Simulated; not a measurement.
Results of a calculation; reference values are marked as such.
All-electron atom: the beryllium ion Be+ in [He] 2s1. Code: a radial shooting solver on a logarithmic mesh with Libxc functionals. Model: Dirac Kohn-Sham, LDA (Slater exchange, VWN5 correlation), spin-unpolarised, spherical densities, finite nucleus; Fermi nuclear charge, rms radius 2.519 fm.

Normalised radial functions P(r) = r R(r) (large component), r in bohr:

```
   r/bohr * 1s1/2, o 2s1/2 (the largest magnitude, 1.38, reaches the edge; | marks zero, & curves that meet)
  0.01397                             |o  *
  0.01706                             |o   *
    0.021                             |o    *
  0.02565                             | o    *
  0.03158                             | o     *
  0.03889                             | o       *
   0.0475                             |  o       *
  0.05848                             |  o         *
  0.07142                             |   o          *
  0.08794                             |   o             *
   0.1074                             |    o              *
   0.1322                             |    o                *
   0.1615                             |     o                 *
   0.1989                             |     o                   *
   0.2448                             |     o                    *
   0.2991                             |    o                     *
   0.3682                             |   o                     *
   0.4497                             |  o                   *
   0.5537                             |o                  *
   0.6763                           o |               *
   0.8327                        o    |          *
    1.017                     o       |       *
    1.252                  o          |   *
    1.542                o            | *
    1.883                o            |*
    2.318                o            *
    2.832                  o          *
    3.486                     o       *
    4.258                        o    *
    5.243                           o *
    6.404                            o*
    7.884                             &
```

1s1/2: eigenvalue -116.43 eV, 0 radial nodes, <r> = 0.424 bohr, 90 % of the charge inside 0.764 bohr. 2s1/2: eigenvalue -13.640 eV, 1 radial node at r = 0.593 bohr, <r> = 2.30 bohr, 90 % of the charge inside 3.57 bohr.

Time and hardware: the calculation behind this took 0.02 s (wall time) on one thread (processor not recorded).
